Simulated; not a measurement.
## Energy profile

The step: CH₇AlSSi ([CH3][Al]([SiH3])[SH]) → CH₃AlS ([CH3][Al][S]) + SiH₄; bonds formed: Si2–H4; bonds broken: Al1–Si2, S3–H4 (atoms numbered as in the saddle structure below).

```xyz
11
angstrom
Al -0.6527 -0.3896 -0.8360
Si 0.1963 -0.4295 1.7275
S -2.0449 -1.9103 -0.7568
H -0.9631 -1.2705 0.6414
C 0.3745 1.0214 -1.6753
H 1.6559 -0.6207 1.4966
H -0.2343 -1.2982 2.8522
H -0.0598 0.9937 2.0867
H 0.1672 1.9876 -1.2081
H 0.1139 1.0861 -2.7354
H 1.4470 0.8298 -1.5927
```

Electronic energies by CCSD(T) at an estimated basis limit (MP2 extrapolated from triple and quadruple zeta, plus CCSD(T) − MP2 in triple zeta), on PBE0-D4/def2-TZVP structures; CH7AlSSi, singlet; no counterpoise correction. Program: an electronic-structure code. Basis: def2-TZVPP and def2-QZVPP. Cores are frozen in the correlated methods. Extrapolation: Hartree–Fock as exp(−7.88 √X), correlation as X^−2.97.

Question: Give the profile in kJ/mol, counted from the start structure. (Judge from chemistry; the value comes from the calculation.)

Answer: By the calculation:
```json
{"point": "start structure", "kJ/mol": "0.0"}
{"point": "saddle", "kJ/mol": "185.5"}
{"point": "end structure", "kJ/mol": "90.5"}
{"point": "separated: CH3AlS (linked as [CH3][Al][S]; Al1, S3, C5, H9, H10, H11; singlet) + SiH4 (Si2, H4, H6, H7, H8; singlet)", "kJ/mol": "98.1"}
```

No T1 diagnostic of these runs exceeds 0.018.

For scale, one of the runs: CCSD(T)/def2-TZVPP, 255 basis functions, launched by `dft run in.yaml --threads 4 --pin off --events-out ev --progress --plain --max-ram 9574MiB`. Hardware: 4 CPU threads of an Arm Neoverse V1, shared host. Wall time 90 s; peak host memory 5 GiB.
